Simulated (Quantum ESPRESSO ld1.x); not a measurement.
Input (ld1.x (Quantum ESPRESSO 7.5)):

```
 &input
    atom='Os',
    iswitch=1,
    rel=1,
    lsd=1,
    dft='SLA-VWN',
    config='[Xe] 4f14 5d4 6s2 6p0 7s0',
    verbosity='high',
    prefix='ld1',
    max_out_wfc=37,
    file_charge='ld1.rho',
 /
```

Output:

```
     Program LD1 v.7.5 starts

     --------------------------- All-electron run ----------------------------

     scalar relativistic calculation

     atomic number is 76.00
     dft =SLA-VWN   lsd =1 sic =0 latt =0  beta=0.20 tr2=1.0E-14
     Exchange-correlation= SLA-VWN
                           (   1   2   0   0   0   0   0)
     mesh =2117 r(mesh) =  99.21276 a.u. xmin = -8.00 dx = 0.00800
     1 Ry =  13.60569312 eV, c = 137.03599908

     n l     nl                  e(Ry)          e(Ha)          e(eV)
     1 0     1S 1( 1.00)   -5427.428924826   -2713.714462413 -73843.9323980
     2 0     2S 1( 1.00)    -946.812073865    -473.406036933 -12882.0345222
     2 1     2P 1( 3.00)    -824.931294161    -412.465647081 -11223.7620359
     3 0     3S 1( 1.00)    -221.666150906    -110.833075453  -3015.9216250
     3 1     3P 1( 3.00)    -185.888257485     -92.944128743  -2529.1385865
     4 0     4S 1( 1.00)     -48.135435249     -24.067717625   -654.9159603
     4 1     4P 1( 3.00)     -36.397052772     -18.198526386   -495.2071306
     3 2     3D 1( 5.00)    -145.870481458     -72.935240729  -1984.6690064
     5 0     5S 1( 1.00)      -8.563958550      -4.281979275   -116.5185919
     5 1     5P 1( 3.00)      -5.549103015      -2.774551507    -75.4993927
     4 2     4D 1( 5.00)     -21.828698309     -10.914349155   -296.9945705
     4 3     4F 1( 7.00)      -5.631507228      -2.815753614    -76.6205592
     5 2     5D 1( 4.00)      -2.130922121      -1.065461061    -28.9926725
     6 0     6S 1( 1.00)      -1.785200735      -0.892600368    -24.2888934
     6 1     6P 1( 0.00)      -1.182650808      -0.591325404    -16.0907840
     7 0     7S 1( 0.00)      -0.615485515      -0.307742757     -8.3741070
     1 0     1S 2( 1.00)   -5427.428576381   -2713.714288190 -73843.9276572
     2 0     2S 2( 1.00)    -946.793663559    -473.396831780 -12881.7840372
     2 1     2P 2( 3.00)    -824.915873686    -412.457936843 -11223.5522297
     3 0     3S 2( 1.00)    -221.657291011    -110.828645506  -3015.8010800
     3 1     3P 2( 3.00)    -185.878853434     -92.939426717  -2529.0106379
     4 0     4S 2( 1.00)     -48.116500307     -24.058250154   -654.6583373
     4 1     4P 2( 3.00)     -36.377929899     -18.188964949   -494.9469507
     3 2     3D 2( 5.00)    -145.856706753     -72.928353377  -1984.4815920
     5 0     5S 2( 1.00)      -8.419164007      -4.209582004   -114.5485618
     5 1     5P 2( 3.00)      -5.372617441      -2.686308721    -73.0981842
     4 2     4D 2( 5.00)     -21.805611708     -10.902805854   -296.6804613
     4 3     4F 2( 7.00)      -5.593890314      -2.796945157    -76.1087550
     5 2     5D 2( 0.00)      -1.938541789      -0.969270894    -26.3752047
     6 0     6S 2( 1.00)      -1.673455544      -0.836727772    -22.7685226
     6 1     6P 2( 0.00)      -1.118726195      -0.559363098    -15.2210453
     7 0     7S 2( 0.00)      -0.597144487      -0.298572244     -8.1245646

     final scf error:  1.0E-14 reached in  29 iterations

     Etot =  -34485.834648 Ry,  -17242.917324 Ha, -469203.683311 eV
     Total magnetization:    4.00 Bohr mag.

     Ekin =   38223.240411 Ry,   19111.620205 Ha,  520053.679195 eV
     Encl =  -85365.889621 Ry,  -42682.944811 Ha,-1161462.097359 eV
     Eh   =   13312.104324 Ry,    6656.052162 Ha,  181120.406255 eV
     Exc  =    -655.289762 Ry,    -327.644881 Ha,   -8915.671402 eV

     normalization and overlap integrals

     s(1S/1S) =  1.000000  <r> =   0.0177  <r2> =    0.0004  r(max) =   0.0110
     s(1S/2S) = -0.034060
     s(1S/3S) = -0.014922
     s(1S/4S) = -0.007330
     s(1S/5S) = -0.003167
     s(1S/6S) = -0.001233
     s(1S/7S) = -0.000605
     s(2S/2S) =  1.000000  <r> =   0.0749  <r2> =    0.0066  r(max) =   0.0636
     s(2S/3S) = -0.009553
     s(2S/4S) = -0.004475
     s(2S/5S) = -0.001915
     s(2S/6S) = -0.000745
     s(2S/7S) = -0.000365
     s(2P/2P) =  1.000000  <r> =   0.0673  <r2> =    0.0055  r(max) =   0.0521
     s(2P/3P) = -0.007526
     s(2P/4P) = -0.003333
     s(2P/5P) = -0.001304
     s(2P/6P) = -0.000473
     s(3S/3S) =  1.000000  <r> =   0.1940  <r2> =    0.0431  r(max) =   0.1786
     s(3S/4S) = -0.003245
     s(3S/5S) = -0.001343
     s(3S/6S) = -0.000519
     s(3S/7S) = -0.000255
     s(3P/3P) =  1.000000  <r> =   0.1947  <r2> =    0.0439  r(max) =   0.1772
     s(3P/4P) = -0.002731
     s(3P/5P) = -0.001035
     s(3P/6P) = -0.000374
     s(4S/4S) =  1.000000  <r> =   0.4321  <r2> =    0.2108  r(max) =   0.4038
     s(4S/5S) = -0.000936
     s(4S/6S) = -0.000356
     s(4S/7S) = -0.000174
     s(4P/4P) =  1.000000  <r> =   0.4597  <r2> =    0.2404  r(max) =   0.4237
     s(4P/5P) = -0.000731
     s(4P/6P) = -0.000260
     s(3D/3D) =  1.000000  <r> =   0.1763  <r2> =    0.0364  r(max) =   0.1439
     s(3D/4D) = -0.001985
     s(3D/5D) = -0.000562
     s(5S/5S) =  1.000000  <r> =   1.0025  <r2> =    1.1274  r(max) =   0.9133
     s(5S/6S) = -0.000199
     s(5S/7S) = -0.000096
     s(5P/5P) =  1.000000  <r> =   1.1571  <r2> =    1.5122  r(max) =   1.0297
     s(5P/6P) = -0.000137
     s(4D/4D) =  1.000000  <r> =   0.4894  <r2> =    0.2773  r(max) =   0.4340
     s(4D/5D) = -0.000432
     s(4F/4F) =  1.000000  <r> =   0.5569  <r2> =    0.3825  r(max) =   0.4038
     s(5D/5D) =  1.000000  <r> =   1.6016  <r2> =    2.9703  r(max) =   1.3195
     s(6S/6S) =  1.000000  <r> =   2.4754  <r2> =    6.8505  r(max) =   2.2195
     s(6S/7S) = -0.000046
     s(6P/6P) =  1.000000  <r> =   3.0540  <r2> =   10.4528  r(max) =   2.7326
     s(7S/7S) =  1.000000  <r> =   5.3539  <r2> =   31.9631  r(max) =   5.0595
     s(1S/1S) =  1.000000  <r> =   0.0177  <r2> =    0.0004  r(max) =   0.0110
     s(1S/2S) = -0.034060
     s(1S/3S) = -0.014922
     s(1S/4S) = -0.007329
     s(1S/5S) = -0.003193
     s(1S/6S) = -0.001170
     s(1S/7S) = -0.000593
     s(2S/2S) =  1.000000  <r> =   0.0749  <r2> =    0.0066  r(max) =   0.0636
     s(2S/3S) = -0.009553
     s(2S/4S) = -0.004475
     s(2S/5S) = -0.001931
     s(2S/6S) = -0.000706
     s(2S/7S) = -0.000358
     s(2P/2P) =  1.000000  <r> =   0.0673  <r2> =    0.0055  r(max) =   0.0521
     s(2P/3P) = -0.007526
     s(2P/4P) = -0.003333
     s(2P/5P) = -0.001317
     s(2P/6P) = -0.000442
     s(3S/3S) =  1.000000  <r> =   0.1940  <r2> =    0.0431  r(max) =   0.1786
     s(3S/4S) = -0.003244
     s(3S/5S) = -0.001354
     s(3S/6S) = -0.000493
     s(3S/7S) = -0.000250
     s(3P/3P) =  1.000000  <r> =   0.1947  <r2> =    0.0439  r(max) =   0.1772
     s(3P/4P) = -0.002731
     s(3P/5P) = -0.001044
     s(3P/6P) = -0.000350
     s(4S/4S) =  1.000000  <r> =   0.4320  <r2> =    0.2107  r(max) =   0.4038
     s(4S/5S) = -0.000943
     s(4S/6S) = -0.000338
     s(4S/7S) = -0.000171
     s(4P/4P) =  1.000000  <r> =   0.4597  <r2> =    0.2403  r(max) =   0.4237
     s(4P/5P) = -0.000737
     s(4P/6P) = -0.000243
     s(3D/3D) =  1.000000  <r> =   0.1763  <r2> =    0.0364  r(max) =   0.1439
     s(3D/4D) = -0.001986
     s(3D/5D) = -0.000559
     s(5S/5S) =  1.000000  <r> =   0.9976  <r2> =    1.1166  r(max) =   0.9060
     s(5S/6S) = -0.000190
     s(5S/7S) = -0.000095
     s(5P/5P) =  1.000000  <r> =   1.1517  <r2> =    1.4994  r(max) =   1.0215
     s(5P/6P) = -0.000129
     s(4D/4D) =  1.000000  <r> =   0.4891  <r2> =    0.2769  r(max) =   0.4340
     s(4D/5D) = -0.000430
     s(4F/4F) =  1.000000  <r> =   0.5540  <r2> =    0.3775  r(max) =   0.4038
     s(5D/5D) =  1.000000  <r> =   1.6266  <r2> =    3.0870  r(max) =   1.3090
     s(6S/6S) =  1.000000  <r> =   2.5518  <r2> =    7.2834  r(max) =   2.2734
     s(6S/7S) = -0.000042
     s(6P/6P) =  1.000000  <r> =   3.1654  <r2> =   11.2164  r(max) =   2.8215
     s(7S/7S) =  1.000000  <r> =   5.4737  <r2> =   33.4658  r(max) =   5.1824

     ------------------------ End of All-electron run ------------------------
```

Run on one thread of a shared host, so times are rough (Intel(R) Xeon(R) Processor @ 2.60GHz): 0.92 s of CPU time, 1.5 s wall, 29 iterations on 2117 mesh points.
